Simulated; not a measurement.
**Nudged elastic band run: Cl₂H₅NSi**

Input:

```yaml
crystal:
  periodic: [false, false, false]
  atoms:
    - { symbol: Si, position_ang: [-0.508061, -1.177415, -0.416817] }
    - { symbol: H, position_ang: [0.970522, -1.22467, -0.434575] }
    - { symbol: Cl, position_ang: [-1.212933, -2.965645, -1.178105] }
    - { symbol: Cl, position_ang: [-1.16238, -0.966426, 1.538891] }
    - { symbol: H, position_ang: [-1.06918, -0.079343, -1.233512] }
    - { symbol: H, position_ang: [1.593707, 1.17061, 0.416055] }
    - { symbol: "N", position_ang: [0.841355, 1.84989, 0.519973] }
    - { symbol: H, position_ang: [0.165725, 1.454659, 1.17274] }
    - { symbol: H, position_ang: [0.381246, 1.93844, -0.384448] }
basis:
  gaussian: { orbitals: def2-SVP }
hamiltonian:
  xc: b3lyp
  dispersion: d4
neb:
  order_check: false
  images: 9
  f_tol: 0.05
  max_iterations: 60
  final_atoms:
    - { symbol: Si, position_ang: [-1.19073353, -0.20875474, -0.19250004] }
    - { symbol: H, position_ang: [2.92371411, -0.58258, 0.55557922] }
    - { symbol: Cl, position_ang: [-0.21594928, -1.73618143, -1.22920374] }
    - { symbol: Cl, position_ang: [-1.69877802, -0.99291007, 1.65023469] }
    - { symbol: H, position_ang: [-2.39114731, 0.15126977, -0.97396472] }
    - { symbol: H, position_ang: [2.34405834, -0.81053923, 0.11699534] }
    - { symbol: "N", position_ang: [-0.23929674, 1.18449119, 0.06676719] }
    - { symbol: H, position_ang: [0.55087041, 1.16064735, 0.70538029] }
    - { symbol: H, position_ang: [-0.08273698, 1.83465717, -0.69908624] }
  initial_path:
    images:
      - { positions_ang: [[-0.508061, -1.177415, -0.416817], [0.970522, -1.22467, -0.434575], [-1.212933, -2.965645, -1.178105], [-1.16238, -0.966426, 1.538891], [-1.06918, -0.079343, -1.233512], [1.593707, 1.17061, 0.416055], [0.841355, 1.84989, 0.519973], [0.165725, 1.454659, 1.17274], [0.381246, 1.93844, -0.384448]] }
      - { positions_ang: [[-0.52796214, -1.07227816, -0.35107019], [1.01487625, -1.14669304, -0.26569933], [-1.02727419, -2.74299219, -1.27880386], [-1.16719697, -1.05591093, 1.56965398], [-1.22315633, -0.05779419, -1.08809083], [1.54625258, 0.96301318, 0.39941703], [0.77822334, 1.70783117, 0.41644512], [0.17731043, 1.52417565, 1.07930552], [0.42892803, 1.88074851, -0.48095544]] }
      - { positions_ang: [[-0.54786328, -0.96714131, -0.28532337], [1.0592305, -1.06871608, -0.09682367], [-0.84161538, -2.52033939, -1.37950271], [-1.17201394, -1.14539586, 1.60041696], [-1.37713266, -0.03624538, -0.94266966], [1.49879816, 0.75541636, 0.38277906], [0.71509168, 1.56577234, 0.31291724], [0.18889585, 1.5936923, 0.98587103], [0.47661007, 1.82305702, -0.57746287]] }
      - { positions_ang: [[-0.56776442, -0.86200447, -0.21957656], [1.10358475, -0.99073912, 0.072052], [-0.65595656, -2.29768658, -1.48020157], [-1.17683092, -1.23488079, 1.63117993], [-1.53110899, -0.01469657, -0.79724849], [1.45134374, 0.54781954, 0.36614108], [0.65196002, 1.4237135, 0.20938936], [0.20048128, 1.66320895, 0.89243655], [0.5242921, 1.76536554, -0.67397031]] }
      - { positions_ang: [[-0.58766557, -0.75686762, -0.15382974], [1.147939, -0.91276216, 0.24092766], [-0.47029775, -2.07503378, -1.58090043], [-1.18164789, -1.32436571, 1.66194291], [-1.68508532, 0.00685224, -0.65182732], [1.40388932, 0.34022271, 0.34950311], [0.58882836, 1.28165467, 0.10586148], [0.2120667, 1.7327256, 0.79900206], [0.57197413, 1.70767405, -0.77047774]] }
      - { positions_ang: [[-0.60756671, -0.65173078, -0.08808293], [1.19229326, -0.8347852, 0.40980333], [-0.28463894, -1.85238097, -1.68159929], [-1.18646486, -1.41385064, 1.69270589], [-1.83906165, 0.02840105, -0.50640614], [1.3564349, 0.13262589, 0.33286514], [0.5256967, 1.13959584, 0.0023336], [0.22365213, 1.80224225, 0.70556758], [0.61965617, 1.64998256, -0.86698518]] }
      - { positions_ang: [[-0.72420007, -0.56313557, -0.10896635], [1.53857743, -0.78434416, 0.43895851], [-0.27090101, -1.82914107, -1.59112018], [-1.28892749, -1.32966253, 1.68421165], [-1.94947878, 0.05297479, -0.59991786], [1.55395959, -0.05600713, 0.28969118], [0.37269801, 1.14857491, 0.01522032], [0.28909579, 1.67392327, 0.70553012], [0.47917754, 1.68691748, -0.83340539]] }
      - { positions_ang: [[-0.84083344, -0.47454036, -0.12984978], [1.8848616, -0.73390312, 0.46811369], [-0.25716307, -1.80590116, -1.50064107], [-1.39139012, -1.24547441, 1.67571741], [-2.05989592, 0.07754854, -0.69342957], [1.75148428, -0.24464015, 0.24651722], [0.21969932, 1.15755398, 0.02810704], [0.35453944, 1.54560429, 0.70549266], [0.33869891, 1.7238524, -0.7998256]] }
      - { positions_ang: [[-0.9574668, -0.38594515, -0.1507332], [2.23114577, -0.68346208, 0.49726887], [-0.24342514, -1.78266125, -1.41016196], [-1.49385276, -1.1612863, 1.66722317], [-2.17031305, 0.10212228, -0.78694129], [1.94900896, -0.43327318, 0.20334326], [0.06670064, 1.16653305, 0.04099375], [0.4199831, 1.41728531, 0.7054552], [0.19822028, 1.76078732, -0.76624581]] }
      - { positions_ang: [[-1.07410016, -0.29734994, -0.17161662], [2.57742994, -0.63302104, 0.52642405], [-0.22968721, -1.75942134, -1.31968285], [-1.59631539, -1.07709818, 1.65872893], [-2.28073018, 0.12669602, -0.880453], [2.14653365, -0.6219062, 0.1601693], [-0.08629805, 1.17551212, 0.05388047], [0.48542676, 1.28896633, 0.70541775], [0.05774165, 1.79772225, -0.73266603]] }
      - { positions_ang: [[-1.19073353, -0.20875474, -0.19250004], [2.92371411, -0.58258, 0.55557922], [-0.21594928, -1.73618143, -1.22920374], [-1.69877802, -0.99291007, 1.65023469], [-2.39114731, 0.15126977, -0.97396472], [2.34405834, -0.81053923, 0.11699534], [-0.23929674, 1.18449119, 0.06676719], [0.55087041, 1.16064735, 0.70538029], [-0.08273698, 1.83465717, -0.69908624]] }
```

Run as:

```bash
$ dft run input.yaml --threads 2 --pin off --max-ram 3072MiB --backend cpu --events-out ev --progress --plain --runs-dir out
```

Output, in part (warnings, iteration lines, the closing report on the highest movable image, with atoms numbered from 0):

```
NEB end point (image 0): max|allowed force component| = 2.702e-2 eV/Å (the criterion of neb.relax_end_points is 1.000e-2)
NEB end point (image 10): max|allowed force component| = 2.741e-2 eV/Å (the criterion of neb.relax_end_points is 1.000e-2)
NEB iter   1: max|band force component| = 1.885e1 eV/Å  barrier→ = 4.8607 eV  barrier← = 5.2550 eV  Δτ_max = 0.2000 Å  (281 SCF iters)
NEB iter   2: max|band force component| = 3.873e0 eV/Å  barrier→ = 1.9147 eV  barrier← = 2.3091 eV  Δτ_max = 0.2000 Å  (254 SCF iters)
NEB iter   3: max|band force component| = 3.890e0 eV/Å  barrier→ = 1.8192 eV  barrier← = 2.2136 eV  Δτ_max = 0.1008 Å  (248 SCF iters)
NEB iter   4: max|band force component| = 7.100e-1 eV/Å  barrier→ = 1.7939 eV  barrier← = 2.1882 eV  Δτ_max = 0.2000 Å  (239 SCF iters)
NEB iter   5: max|band force component| = 4.133e0 eV/Å  barrier→ = 1.9035 eV  barrier← = 2.2978 eV  Δτ_max = 0.1006 Å  (239 SCF iters)
NEB iter   6: max|band force component| = 1.192e0 eV/Å  barrier→ = 1.7106 eV  barrier← = 2.1050 eV  Δτ_max = 0.1988 Å  (240 SCF iters)
NEB iter   7: max|band force component| = 5.728e-1 eV/Å  barrier→ = 1.4231 eV  barrier← = 1.8174 eV  Δτ_max = 0.2000 Å  (234 SCF iters)
NEB iter   8: max|band force component| = 6.128e-1 eV/Å  barrier→ = 1.3923 eV  barrier← = 1.7867 eV  Δτ_max = 0.1004 Å  (232 SCF iters)
NEB iter   9: max|band force component| = 1.443e0 eV/Å  barrier→ = 1.3479 eV  barrier← = 1.7422 eV  CI = image 5  Δτ_max = 0.2000 Å  (225 SCF iters)
NEB iter  10: max|band force component| = 1.021e0 eV/Å  barrier→ = 1.8283 eV  barrier← = 2.2226 eV  CI = image 5  Δτ_max = 0.2000 Å  (247 SCF iters)
NEB iter  11: max|band force component| = 1.042e0 eV/Å  barrier→ = 1.8421 eV  barrier← = 2.2365 eV  CI = image 5  Δτ_max = 0.1003 Å  (239 SCF iters)
NEB iter  12: max|band force component| = 3.310e-1 eV/Å  barrier→ = 1.7835 eV  barrier← = 2.1778 eV  CI = image 5  Δτ_max = 0.1005 Å  (232 SCF iters)
NEB iter  13: max|band force component| = 1.752e-1 eV/Å  barrier→ = 1.7758 eV  barrier← = 2.1701 eV  CI = image 5  Δτ_max = 0.0323 Å  (223 SCF iters)
NEB iter  14: max|band force component| = 9.329e-2 eV/Å  barrier→ = 1.7740 eV  barrier← = 2.1683 eV  CI = image 5  Δτ_max = 0.1532 Å  (213 SCF iters)
NEB iter  15: max|band force component| = 2.327e-1 eV/Å  barrier→ = 1.7724 eV  barrier← = 2.1668 eV  CI = image 5  Δτ_max = 0.0765 Å  (233 SCF iters)
NEB iter  16: max|band force component| = 1.690e-1 eV/Å  barrier→ = 1.7721 eV  barrier← = 2.1665 eV  CI = image 5  Δτ_max = 0.0440 Å  (231 SCF iters)
NEB iter  17: max|band force component| = 1.194e-1 eV/Å  barrier→ = 1.7720 eV  barrier← = 2.1664 eV  CI = image 5  Δτ_max = 0.0298 Å  (214 SCF iters)
NEB iter  18: max|band force component| = 5.661e-2 eV/Å  barrier→ = 1.7719 eV  barrier← = 2.1663 eV  CI = image 5  Δτ_max = 0.0386 Å  (216 SCF iters)
NEB iter  19: max|band force component| = 4.895e-2 eV/Å  barrier→ = 1.7719 eV  barrier← = 2.1662 eV  CI = image 5  Δτ_max = 0.0000 Å  (441 SCF iters)
Total energy: -34485.24756278 eV, -1267.3094729917 hartree
Atom 0 at    -0.527848    -0.536812    -0.076792 Å, force    -0.005215    -0.000894    -0.002851 eV/Å
Atom 1 at     1.154441    -0.972153     0.429026 Å, force     0.002924     0.000911     0.000716 eV/Å
Atom 2 at    -0.149048    -1.704432    -1.772736 Å, force     0.001033     0.002801     0.001169 eV/Å
Atom 3 at    -1.111574    -1.260370     1.798584 Å, force    -0.000537    -0.001540     0.002755 eV/Å
Atom 4 at    -1.848113     0.009753    -0.501938 Å, force    -0.000185    -0.002367     0.001910 eV/Å
Atom 5 at     1.228015     0.092662     0.312600 Å, force    -0.006550    -0.002053    -0.000807 eV/Å
Atom 6 at     0.465149     1.069885    -0.006775 Å, force     0.011343    -0.005817    -0.004724 eV/Å
Atom 7 at     0.186765     1.741893     0.713689 Å, force    -0.003642     0.004866     0.000008 eV/Å
Atom 8 at     0.602215     1.559673    -0.895455 Å, force     0.000829     0.004092     0.001824 eV/Å
Dipole moment:     0.214889     0.865421    -0.046387 e Å
```

It converged. Neighbouring images differ by up to 1.5 eV, so the band resolves the path poorly. A vibrational analysis at the climbing image gives one clearly imaginary mode, 1490i cm⁻¹: a first-order saddle point. The orbitals stay closed-shell, which can raise the energy where a bond breaks towards radicals; this wasn't checked here.

Final band (atoms are numbered from 1 in the order of the input):

```tsv
image	path coordinate (Å)	energy (kJ/mol)	Si1–H2 (Å)	H6–N7 (Å)	Si1–N7 (Å)
0	0.00	0.0	1.48	1.02	3.44
1	0.88	4.2	1.48	1.02	3.46
2	1.75	12.5	1.48	1.02	3.41
3	2.63	22.6	1.48	1.02	2.53
4	3.50	53.5	1.51	1.02	2.11
5	4.38	171.0	1.81	1.28	1.89
6	5.18	28.5	2.46	1.93	1.73
7	5.97	-27.6	3.23	2.47	1.71
8	6.77	-34.5	3.94	2.69	1.71
9	7.57	-36.2	4.04	3.02	1.71
10	8.36	-38.0	4.20	3.26	1.71
```

The run took 2.1 min on 2 threads of AMD EPYC 9R45 96-Core Processor (Zen 5) (shared host), peak memory 0.21 GiB.
